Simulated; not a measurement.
Results of a calculation; reference values are marked as such.
The einsteinium ion Es2+, 97 electrons, occupied as [Rn] 5f11. Code: a radial shooting solver on a logarithmic mesh with Libxc functionals. Model: scalar-relativistic Kohn-Sham, PBEsol, spin-polarised, spherical densities, point nucleus; open shells are filled with parallel spins first (spin-orbit coupling, left out, can overturn this in heavy ions); hard spherical wall at 3.5 bohr.

Radial electron density D(r) = 4 pi r^2 rho(r):

| r (bohr) | D(r) (e/bohr) | spin D(r) |
|---|---|---|
| 0.001554 | 54.80 | -0.0000410 |
| 0.002056 | 72.78 | -0.0000531 |
| 0.00272 | 93.50 | -0.0000662 |
| 0.003627 | 115.6 | -0.0000791 |
| 0.0048 | 134.3 | -0.0000899 |
| 0.00635 | 145.5 | -0.000101 |
| 0.008402 | 145.5 | -0.000124 |
| 0.01112 | 136.0 | -0.000188 |
| 0.01471 | 127.4 | -0.000344 |
| 0.01946 | 135.7 | -0.000644 |
| 0.02575 | 166.1 | -0.00109 |
| 0.03407 | 195.9 | -0.00145 |
| 0.04508 | 191.0 | -0.000402 |
| 0.05965 | 162.1 | 0.00922 |
| 0.07893 | 166.6 | 0.0547 |
| 0.1053 | 194.2 | 0.206 |
| 0.1393 | 163.1 | 0.507 |
| 0.1843 | 124.1 | 0.817 |
| 0.2438 | 142.8 | 0.724 |
| 0.3226 | 119.3 | 0.160 |
| 0.4269 | 62.44 | 0.128 |
| 0.5648 | 50.32 | 1.48 |
| 0.7473 | 42.44 | 2.99 |
| 0.9888 | 26.04 | 2.99 |
| 1.308 | 15.90 | 1.84 |
| 1.731 | 8.261 | 0.742 |
| 2.29 | 2.610 | 0.185 |
| 3.031 | 0.2566 | 0.0161 |

D(r) has 4 maxima, at r = 0.00728, 0.0378, 0.108, 0.260 bohr, and minima at 0.0153, 0.0673, 0.187 bohr, inside which lie 1.82, 10.76, 30.28 electrons.

The run behind this took 0.29 s (wall time) on one thread (processor not recorded).
